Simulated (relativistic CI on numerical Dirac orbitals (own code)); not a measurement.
## Slater and spin-orbit integrals, Og109+

Calculated at this level of theory: Dirac-Coulomb-Breit CI, orbitals from a KLI potential per configuration, model QED (radiative potential, 1s self-energy scaled to tabulated hydrogen-like ionisation energies up to Z = 110 and extrapolated), unscaled Slater integrals (own radial code, finite nucleus).

Slater integrals F^k, G^k are unscaled and averaged over j, outside the closed core 1s2; ζ comes from projecting the Hamiltonian with its Breit term on Σ l·s of the shell.

- 2s²2p⁵: ζ(2p) = 8.0815e+07 cm⁻¹; <r>(2p) = 0.03625, <r^2>(2p) = 0.001684 (bohr units).
- 2s²2p⁴3s: F^2(2p,2p) = 2.3929e+06, ζ(2p) = 8.1389e+07, G^1(2p,3s) = 321280 cm⁻¹; <r>(2p) = 0.03612, <r^2>(2p) = 0.001672, <r>(3s) = 0.0901, <r^2>(3s) = 0.009456 (bohr units).
- 2s²2p⁴3p: F^2(2p,2p) = 2.3923e+06, ζ(2p) = 8.142e+07, F^2(2p,3p) = 741420, G^0(2p,3p) = 371010, G^2(2p,3p) = 346130, ζ(3p) = 2.3266e+07 cm⁻¹; <r>(2p) = 0.03613, <r^2>(2p) = 0.001673, <r>(3p) = 0.09588, <r^2>(3p) = 0.0109 (bohr units).

Averages of the first 10 configurations, taken without configuration mixing, which lowers the lowest level and can move excited configurations by several eV; other configurations of the list can lie among them:

| Configuration | Parity | States | Average energy above the lowest level (eV) |
| --- | --- | --- | --- |
| 2s²2p⁵ | odd | 6 | 5008.4 |
| 2s2p⁶ | even | 2 | 15841.4 |
| 2s²2p⁴3s | even | 30 | 29998.8 |
| 2s²2p⁴3p | odd | 90 | 33120.5 |
| 2s²2p⁴3d | even | 150 | 35272.8 |
| 2p⁶3s | even | 2 | 51742.0 |
| 2s2p⁵3s | odd | 24 | 40806.0 |
| 2s²2p⁴4s | even | 30 | 41445.3 |
| 2p⁶3p | odd | 6 | 54829.7 |
| 2s²2p³3s² | odd | 20 | 55226.9 |

Timing: the run behind this took 0.73 s of wall time on one thread (processor not recorded).
